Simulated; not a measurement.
CH3Cl, charge +1, doublet, geometry from GFN2-xTB (a state made from the parent by changing its charge; the spin is typed, not shown lowest); MP2/3-21G run with an electronic-structure code.

Starting point, a job that works:

Input for the program:
Input:
```yaml
crystal:
  periodic: [false, false, false]
  atoms:
    - {symbol: C, position_ang: [-1.08267077, -0.02114820, -0.03195800]}
    - {symbol: Cl, position_ang: [0.64065512, 0.01251415, 0.01891069]}
    - {symbol: H, position_ang: [-1.42859924, -0.67442261, -0.85033520]}
    - {symbol: H, position_ang: [-1.48611056, -0.40516877, 0.91985068]}
    - {symbol: H, position_ang: [-1.48040265, 0.99374007, -0.19924927]}
basis:
  gaussian:
    orbitals: 3-21G.json
total_charge: 1
magnetization: {spin_polarized: true, initial_magnetization: 1}
correlation: {method: mp2}
```
The basis file holds 3-21G in the JSON format of the Basis Set Exchange.

It converges to -496.41336 Eh.

Edit:
```diff
     orbitals: 3-21G.json
-total_charge: 1
+total_charge: 2
 magnetization: {spin_polarized: true, initial_magnetization: 1}
```

What does the program do after this edit?

The charge was typed as 2. The program stops before any SCF cycle: `Error: a molecule whose nuclei and cores have a total charge of 26 cannot have a net charge of 2 together with 1 unpaired electrons`.

Edit:
```diff
 crystal:
-  periodic: [false, false, false]
+  periodic: [true, true, true]
   atoms:
```

What does the program do after this edit?

periodic was left true beside a Gaussian basis. The program stops before any SCF cycle: `Error: YAML parse error: error: line 2 column 3: crystal: missing field 'lattice' (a structure is typed as 'lattice' and 'atoms', a molecule's as 'atoms' in Å alone, or read from a run's directory, 'checkpoint')`.

Edit:
```diff
     orbitals: 3-21G.json
-total_charge: 1
+total_charge: 1.5
 magnetization: {spin_polarized: true, initial_magnetization: 1}
```

What does the program do after this edit?

The charge isn't a whole number. The program stops before any SCF cycle: `Error: invalid value for 'total_charge': a molecule in open space takes a whole number`.

Edit:
Input:
```diff
   atoms:
-    - {symbol: C, position_ang: [-1.08267077, -0.02114820, -0.03195800]}
-    - {symbol: Cl, position_ang: [0.64065512, 0.01251415, 0.01891069]}
-    - {symbol: H, position_ang: [-1.42859924, -0.67442261, -0.85033520]}
-    - {symbol: H, position_ang: [-1.48611056, -0.40516877, 0.91985068]}
-    - {symbol: H, position_ang: [-1.48040265, 0.99374007, -0.19924927]}
+    - {symbol: C, position_ang: [-2.04595124, -0.03996431, -0.06039187]}
+    - {symbol: Cl, position_ang: [1.21066272, 0.02364832, 0.03573602]}
+    - {symbol: H, position_ang: [-2.69966131, -1.27447403, -1.60690064]}
+    - {symbol: H, position_ang: [-2.80834195, -0.76565801, 1.73826586]}
+    - {symbol: H, position_ang: [-2.79755556, 1.87789657, -0.37652655]}
 basis:
```

What does the program do after this edit?

Coordinates in bohr were typed under position_ang. The run ends without an error, but with the wrong result: -495.96933 Eh against -496.41336 Eh for the correct input (278.6 kcal/mol). Signs: <S^2> 2.50 in place of 0.75.
